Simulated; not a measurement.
Compare A (`C[SiH2]S[SiH](C)Cl`) with its isomer B (`C[SiH](C)S[SiH2]Cl`).

Gas-phase electronic energies from the program, PBE0-D4/def2-TZVP geometries. CCSD(T)/CBS is the MP2 limit (def2-TZVPP, def2-QZVPP) plus CCSD(T) − MP2 in def2-TZVPP, frozen cores. DFT in def2-TZVPP. B3LYP here is the variant with VWN-RPA as its local correlation; programs differ in this. One conformer a species, not always the lowest.

Which isomer does CCSD(T)/CBS put lower? Give the gap. (An estimate is asked.)

The calculation gave: A, by 1.3 kcal/mol.

Give E(B) − E(A) in kcal/mol with PBE0-D4, CCSD(T)/def2-TZVPP, B3LYP, CCSD/def2-TZVPP, HF/def2-TZVPP, B3LYP-D4, ωB97M-V. (Best estimate.)

The calculation gave: PBE0-D4 1.3, CCSD(T)/def2-TZVPP 1.2, B3LYP 1.5, CCSD/def2-TZVPP 1.2, HF/def2-TZVPP 1.6, B3LYP-D4 1.2, ωB97M-V 1.3. None reverses the order clearly.

Largest T1 diagnostic: 0.010.

Wall-clock times of runs on species here: PBE0-D4/def2-TZVP relaxation (2 runs), 54 to 70 s each. They ran on one NVIDIA H100 GPU, with 2 threads of AMD EPYC 7R13. Shared hosts and GPUs; development build.
